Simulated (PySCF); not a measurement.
Species: C4H9FGe.
Atom-mapped SMILES: `[CH3:1][C@@H:2]1[GeH2:3][CH2:4][C@H:5]1[F:6]`

Cartesian coordinates in Å at the PBE0-D3(BJ)/def2-SVP level; atoms count from 1:
```xyz
15
C4H9FGe angstrom
C     -1.6194    0.4495   -0.6518
C     -0.5504    0.5193    0.4252
Ge     1.2724    0.9299   -0.2751
C      1.1964   -1.0445   -0.1030
C      0.0060   -0.8558    0.8462
F      0.4988   -0.7440    2.1345
H     -1.9355    1.4558   -0.9643
H     -1.2686   -0.0731   -1.5573
H     -2.5152   -0.0860   -0.2930
H     -0.9069    1.0741    1.3056
H      2.2400    1.6664    0.6644
H      1.3527    1.5209   -1.6976
H      0.8888   -1.4940   -1.0591
H      2.0203   -1.6315    0.3240
H     -0.7387   -1.6749    0.8536
```

Definitions: NICS(0) = −σiso at the ring centroid; NICS(1) = −σiso and NICS(1)zz = −σzz at ±1 Å along the ring normal z. Level: GIAO PBE/pcSseg-2 (PySCF, non-relativistic, gas phase) on the PBE0-D3(BJ)/def2-SVP geometry, one conformer. Spin–orbit coupling is left out although an atom past zinc is present.

Ring bond lengths (Å): C2–Ge3 1.995, Ge3–C4 1.983, C4–C5 1.534, C5–C2 1.542.

Problem. Give the NICS values of each ring in ppm.

Solution. 
| ring | type | NICS(0) | NICS(1), two faces | NICS(1)zz, two faces | rms pucker (Å) | centre to ring atoms, mean (Å) |
| --- | --- | --- | --- | --- | --- | --- |
| C2–Ge3–C4–C5 | 4-membered ring with Ge; formal bonds all single | 0.0 | -0.4 / -1.2 | 5.5 / 4.0 | 0.16 | 1.23 |

Problem. What can be read from them?

Solution. 
- C2–Ge3–C4–C5: mean NICS(1)zz 4.8 ppm, deshielded. C2, Ge3, C4, C5 have four or more neighbours, so the value isn't read as a sign of a π ring current.

Problem. How shielded are the nuclei of the rings and their hydrogens (means over atoms taken as equivalent)?

Solution. 
```tsv
atoms	environment	σ isotropic (ppm)	principal values of the symmetric part, first atom (ppm)
C2	sp3 carbon bound to germanium	135.3	118.9, 127.8, 159.1
Ge3	germanium bonded to 2 C and 2 H	1380.0	1310.1, 1363.7, 1466.2
C4	sp3 carbon bound to germanium	154.7	133.4, 144.7, 185.8
C5	sp3 C–F carbon	68.9	42.6, 54.4, 109.5
H10	methine hydrogen	28.92	24.7, 28.5, 33.6
H11	Ge–H hydrogen	25.91	20.2, 21.5, 36.0
H12	Ge–H hydrogen	26.50	21.1, 21.7, 36.7
H13	methylene hydrogen	28.93	25.5, 27.1, 34.2
H14	methylene hydrogen	29.45	26.0, 26.4, 36.0
H15	methine hydrogen	26.04	22.6, 26.4, 29.1
```

Problem. How do the values depend on the level or the medium?

Solution. 
| level | NICS(0), C2–Ge3–C4–C5 | mean NICS(1)zz, C2–Ge3–C4–C5 |
| --- | --- | --- |
| PBE/pcSseg-2, gas | 0.0 | 4.8 |
| PBE0/pcSseg-1, gas | 0.3 | 4.3 |

The geometry is the same throughout.

On Arm Neoverse N1, one thread (shared host), this took 2.8 min of wall time and 1.3 GiB of memory at its peak. This is the whole shielding run at PBE/pcSseg-2, SCF included.
